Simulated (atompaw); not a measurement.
# Er: variants of one PAW (atompaw) potential

Base potential:

```
Element                 : Er
Generator               : atompaw 4.2.0.5
Type                    : PAW
Functional              : PBE
Relativity              : scalar-relativistic
Frozen core             : [Kr] 4d10 4f11
Valence charge          : 11
Reference configuration : 5s2 5p6 5d1 6s1.5 6p0.5
Partial waves           : 5s (bound): rc 1.35 bohr; 6s (bound): rc 3.00 bohr; 5p (bound): rc 2.15 bohr; 6p (bound): rc 3.00 bohr; 5d (bound): rc 3.00 bohr; 5d channel at 0.4 Ry: rc 3.00 bohr
Local potential         : troulliermartins scheme with l = 3 at 0.5 Ry, radius 2.40 bohr
Core correction         : smooth core density matched at 2.10 bohr
Augmentation charge     : sinc compensation charge, radius 2.25 bohr; PAW radius 3.00 bohr; waves and projectors: custom rrkj vanderbiltortho
```

Cutoffs, loose and tight: the cutoffs (Ry, on a coarse ladder) from which the occupation-weighted sum of valence levels, in a spherical-Bessel basis at the reference potential, stays within 10 and 1 mRy of its value at 400 Ry. They see the waves, projectors and local potential, not the compensation charge or the core. A dash means not determined.

A true bound ghost makes a file unfit for plane-wave use even where its test errors are small: the radial tests pick states by their node count and pass the ghost by.

```tsv
change	outcome	cutoff, loose	cutoff, tight	bound ghosts
base	generated	18 Ry	45 Ry	none
augmentation sinc compensation charge, radius 2.25 bohr; PAW radius 3.00 bohr; waves and projectors: modrrkj vanderbiltortho	failed: atompaw: The overlap operator has at least one negative eigenvalue!	–	–	–
reference 5s2 5p6 5d1 6s0 6p0	failed: atompaw: The overlap operator has at least one negative eigenvalue!	–	–	–
wave 6s (bound): rc 3.00 bohr becomes 6s (bound): rc 2.92 bohr	generated	18 Ry	45 Ry	none
augmentation sinc compensation charge, radius 1.98 bohr; PAW radius 3.00 bohr; waves and projectors: custom rrkj vanderbiltortho	generated	18 Ry	45 Ry	none
wave 5d channel at 0.4 Ry: rc 3.00 bohr becomes 5d channel at -0.04 Ry: rc 3.00 bohr	generated	18 Ry	45 Ry	d
functional PBEsol	generated	18 Ry	45 Ry	none
```

Timing: 7 timed runs behind this (2 unconverged or failed) lasted 16 s to 1.8 min of wall time each (median 1.7 min), on one thread (processor not recorded).
